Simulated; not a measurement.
`C[S][Zn][CH3]` + HBr → `C[S][Zn][Br]` + CH₄  (ligand exchange at a Zn–C bond)

Gas-phase electronic energies from the program, PBE0-D4/def2-TZVP geometries. CBS: MP2 limit from def2 TZ/QZ plus the TZ coupled-cluster correction, frozen cores. This one scheme is used for every species. Functionals use def2-TZVPP. B3LYP here is the variant with VWN-RPA as its local correlation; programs differ in this. For Br outer-core shells are correlated without core-valence functions, which leaves a few kJ/mol of doubt a bond. Scalar relativity is left out up to krypton. Each species was taken in one conformer, which may not be the lowest.

Problem. Is it downhill or uphill in electronic energy at CCSD(T)/CBS, and by how much? (Estimate.)

Solution. The calculation gave: Downhill: ΔE = -172.8 kJ/mol.

Problem. What do these levels give: LDA (SPW92), r2SCAN-D4, B97M-V, B3LYP-D4, B2PLYP, PBE-QIDH, PBE, PBE0, BHLYP, HF/def2-SVP, HF/def2-TZVPP, HF/CBS(def2)? (An estimate is asked.)

Solution. The program gave: LDA (SPW92) -149.1, r2SCAN-D4 -168.8, B97M-V -169.2, B3LYP-D4 -168.8, B2PLYP -168.7, PBE-QIDH -172.6, PBE -157.9, PBE0 -168.7, BHLYP -182.4, HF/def2-SVP -202.7, HF/def2-TZVPP -205.8, HF/CBS(def2) -207.6 kJ/mol.

Largest T1 diagnostic among the species: 0.013.

Leaving LDA and LC-ωPBE aside and taking each functional with its dispersion term where it has one, the values, not all of them listed here, spread over 26.2 kJ/mol, from BHLYP-D4 to revPBE-D4. LDA lies +8.9 kJ/mol from PBE without D4. In def2-TZVPP, CCSD(T) changes the Hartree–Fock value by +43.0 kJ/mol (the triples alone add +4.5 kJ/mol) and MP2 changes it by +43.7 kJ/mol.

Wall-clock times of runs on species here (2 to 10 atoms): CCSD(T)/def2-SVP single point (2 runs), 0.2 to 0.45 s each on 2 threads; BHLYP-D4/def2-TZVPP single point (4 runs), 0.25 to 3.5 s each on 2 to 4 threads; B3LYP-D4/def2-TZVPP single point (4 runs), 0.4 to 5.5 s each on 2 to 4 threads; PBE0-D4/def2-TZVP vibrational analysis (4 runs), 1.7 s to 2.2 min each on 2 to 4 threads. They ran on various AMD EPYC, Arm Neoverse and Intel Xeon processors (where recorded). Some hosts were shared, and the program was a development build.
